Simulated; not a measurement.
Family: bis(dithiolene) complexes. Isolated molecules, 0 K electronic values unless said otherwise. Each species was relaxed from one start; no search for lower structures was made at this level. Multiplicities of some members were assumed. In the def2 sets, heavy atoms carry core potentials.

All values below come from B3LYP-D3(BJ)/def2-SVPD // r2SCAN-D4/def2-SVP. B3LYP has the VWN-RPA correlation part, as in Gaussian.

| species | HOMO (eV) | HOMO–LUMO gap (eV) | mean distance from the central atom to its bonded neighbours (Å) |
|---|---|---|---|
| [Au(mnt)2]- | -3.40 | 2.24 | 2.358 |
| [Pt(mnt)2] | (withheld) | (withheld) | 2.290 |
| [Ni(edt)2] | -6.30 | 1.98 | 2.150 |
| [Au(edt)2]- | -1.31 | – | 2.368 |

Fill in the missing entries.


- [Pt(mnt)2], HOMO (eV): -7.81
- [Pt(mnt)2], HOMO–LUMO gap (eV): 1.79
